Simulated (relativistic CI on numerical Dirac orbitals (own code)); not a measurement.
# Ra LIV: sensitivity of the levels to the model

Base calculation: Dirac-Coulomb-Breit CI, KLI orbitals optimised for each configuration, model QED (radiative potential, 1s self-energy scaled to tabulated hydrogen-like ionisation energies), unscaled Slater integrals.

Configuration list (outside the closed core [Ar] 3d10): 4s2.4p5, 4s.4p6, 4s2.4p4.4d, 4s2.4p4.4f, 4s.4p5.4d, 4s.4p5.4f, 4s2.4p3.4d.4f, 4p6.4d, 4s.4p4.4d2, 4p6.4f, 4s.4p4.4f2, 4p5.4d2, 4p4.4d3, 4p4.4d2.4f. Double excitations out of closed p, d and f shells are left out; levels of such configurations are missing from the list, as are those of other unlisted configurations, and high levels can miss mixing partners.

Variants: (1) Breit term removed; (2) one mean potential for all configurations. Shifts of the energy above 4s2.4p5 2P°_3/2, in eV, for the lowest level and the first level of each name with at least 55 % of one term (blank where a level changes its place among those of its configuration and J or its character, or is not in the variant):

```tsv
Level	Base	Δ(1)	Δ(2)
4s2.4p5 2P°_3/2	0.000	0.000	0.000
4s2.4p4.4d 2D_3/2	216.241	+0.778	-0.022
4s2.4p5 2P°_1/2	237.920	+2.361	+0.004
4s2.4p4.4d 4F_9/2	249.896	+1.938	-0.024
4s2.4p4.4d 2P_1/2	254.133	+1.759	-0.023
4s.4p6 2S_1/2	381.583	+0.687	+0.039
4s2.4p4.4d 4D_1/2	428.967	+3.179	-0.029
4s2.4p4.4d 2G_7/2	441.803	+3.443	-0.028
4s2.4p4.4d 2G_9/2	490.538	+4.389	-0.030
4s2.4p4.4f 4D°_1/2	500.318	+2.312	-0.195
4s2.4p4.4f 4G°_11/2	514.371	+3.195	-0.207
4s2.4p4.4f 2F°_7/2	522.307	+2.950	-0.216
4s.4p5.4d 4P°_1/2	579.663	+0.999	+0.012
4s.4p5.4d 4P°_3/2	586.949	+1.134	+0.010
4s.4p5.4d 2P°_1/2	610.944	+1.076	+0.010
4s.4p5.4d 2F°_5/2	612.125	+1.196	+0.009
4s.4p5.4d 4F°_9/2	631.553	+2.252	+0.006
4s.4p5.4d 4D°_7/2	643.533	+2.099	+0.010
4s.4p5.4d 2F°_7/2	659.776	+2.118	+0.011
4s.4p5.4d 2P°_3/2	679.665	+2.070	+0.009
```

At this charge energies of transitions that change n are usually good to better than 1 %, and those within a shell (Δn = 0) to a few per cent.

Ionisation energy from the two ground configurations alone: base 3223.37 eV; Breit term removed 3226.75 eV. The NIST ASD value (theoretical) is 3224 eV.

LS names give the leading component of a level, which can be under half, so a name can repeat, a term be missing and a line seem to break the LS rules.

Cost: 3 timed runs behind this took 1.8 to 2.5 s of wall time each, on one thread of Intel Xeon Platinum 8375C (Ice Lake). The hosts were shared with other jobs, which can slow a run.
